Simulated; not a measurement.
Species: the krypton ion Kr17+. Configuration: [Ar] 3d0.75 4f0.25 (fractional occupations, a model configuration). Method: Dirac Kohn-Sham, PBE, spin-unpolarised, spherical densities, finite nucleus; open shells fill j = l - 1/2 first; Fermi nuclear charge, rms radius 4.1884 fm; computed with a radial shooting solver on a logarithmic mesh with Libxc functionals.

X-ray form factor f0, the Fourier transform of the density (f0(0) = 19):

sin(theta)/lambda (1/angstrom),f0 (electrons)
0.05,18.950
0.1,18.802
0.15,18.559
0.2,18.230
0.25,17.822
0.3,17.346
0.4,16.238
0.5,14.997
0.6,13.712
0.8,11.278
1,9.297
1.25,7.581
1.5,6.518
2,5.237

The run behind this took 0.11 s (wall time) on one thread (processor not recorded).
